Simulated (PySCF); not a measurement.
C$_{3}$H$_{9}$O$_{2}$Si, charge -1, singlet, geometry from GFN2-xTB (a state made from the parent by changing its charge) (in this run its highest filled SCF level lies above zero, so its values depend strongly on the basis, on diffuse functions most of all), with bond 15-5 at 1.3 times its length. Base run: PySCF with B3LYP/STO-3G.

Here is a job for PySCF.
```python
from pyscf import gto, scf, dft

mol = gto.M(
    atom='''
C     2.254486    0.051206   -0.173814
O     1.077591   -0.591646   -0.463472
Si   -0.354989    0.031936    0.224134
C    -0.940973    1.344833   -1.067991
C    -1.513292   -1.457061   -0.104395
O    -0.218049    0.544076    1.671027
H     2.285903    0.365710    0.875446
H     3.099444   -0.623487   -0.370330
H     2.384794    0.953634   -0.793105
H    -1.953180    1.675169   -0.844180
H    -0.934258    0.974354   -2.091296
H    -0.301746    2.225858   -1.034066
H    -1.304635   -2.267005    0.589039
H    -2.543519   -1.148820    0.059494
H    -1.418821   -1.975442   -1.414424
''',
    basis='sto-3g',
    charge=-1,
    spin=0,
    verbose=4,
)

mf = dft.RKS(mol)
mf.xc = 'b3lyp'
mf.kernel()
```

Variants of this job, named by their change:

| change | ΔE vs base (mEh) | SCF cycles | outcome |
|---|---|---|---|
| base | 0.000 | 11 | converged |
| level_shift = 0.1 (with mf.max_cycle = 100) | 0.000 | 12 | converged |
| solver = newton; init_guess = 1e | 0.000 | - | converged |
| conv_tol_grad = 1e-7 | 0.000 | 14 | converged |
| damp = 0.5; diis_start_cycle = 5 | 0.000 | 11 | converged |
| solver = newton | 0.000 | - | converged |
| level_shift = 0.5 (with mf.max_cycle = 100) | 0.000 | 18 | converged |
| init_guess = atom | 0.000 | 11 | converged |
| conv_tol = 1e-11 | 0.000 | 13 | converged |
| diis_space = 12 | 0.000 | 11 | converged |
| level_shift = 0.3 (with mf.max_cycle = 100) | 0.000 | 16 | converged |
| init_guess = 1e | - | 50 | not converged |
| diis_space = 2 | 0.000 | 28 | converged |
